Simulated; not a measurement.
Results of a calculation; reference values are marked as such.
Species: neutral selenium. Configuration: [Ar] 3d10 4p4 4d2 (not the ground configuration). Level of theory: scalar-relativistic Kohn-Sham, SCAN, spin-polarised, spherical densities, finite nucleus; open shells are filled with parallel spins first; meta-GGA in the generalised Kohn-Sham scheme; Fermi nuclear charge, rms radius 4.14 fm (a radial shooting solver on a logarithmic mesh with Libxc functionals).

Normalised radial functions P(r) = r R(r), r in bohr:

```
   r/bohr * 4p up (the largest magnitude, 0.77, reaches the edge; | marks zero)
 0.001722                             *
 0.001988                             *
 0.002315                             *
 0.002673                             *
 0.003112                             *
 0.003594                             *
 0.004184                             *
 0.004833                             *
 0.005626                             *
 0.006497                             *
 0.007564                             *
 0.008735                             *
  0.01017                             *
  0.01184                             |*
  0.01367                             |*
  0.01592                             |*
  0.01838                             |*
   0.0214                             |*
  0.02471                             | *
  0.02877                             | *
  0.03323                             |  *
  0.03868                             |   *
  0.04467                             |   *
  0.05201                             |    *
  0.06006                             |     *
  0.06992                             |      *
   0.0814                             |      *
  0.09401                             |       *
   0.1094                             |      *
   0.1264                             |      *
   0.1471                             |     *
   0.1699                             |   *
   0.1978                             |*
   0.2285                           * |
    0.266                       *     |
   0.3072                    *        |
   0.3576                  *          |
   0.4163                 *           |
   0.4808                 *           |
   0.5597                    *        |
   0.6464                        *    |
   0.7525                             |*
    0.869                             |       *
    1.012                             |             *
    1.168                             |                   *
     1.36                             |                        *
    1.571                             |                          *
    1.829                             |                          *
    2.112                             |                        *
    2.459                             |                    *
    2.862                             |               *
    3.306                             |           *
    3.848                             |      *
    4.444                             |   *
    5.174                             | *
    5.975                             |*
    6.956                             *
    8.033                             *
    9.352                             *
     10.8                             *
    12.57                             *
    14.52                             *
    16.91                             *
```

4p up: eigenvalue -15.078 eV, 2 radial nodes at r = 0.208, 0.735 bohr, <r> = 2.03 bohr, 90 % of the charge inside 3.05 bohr.

Run time: the run behind this took 0.42 s on one thread (processor not recorded).
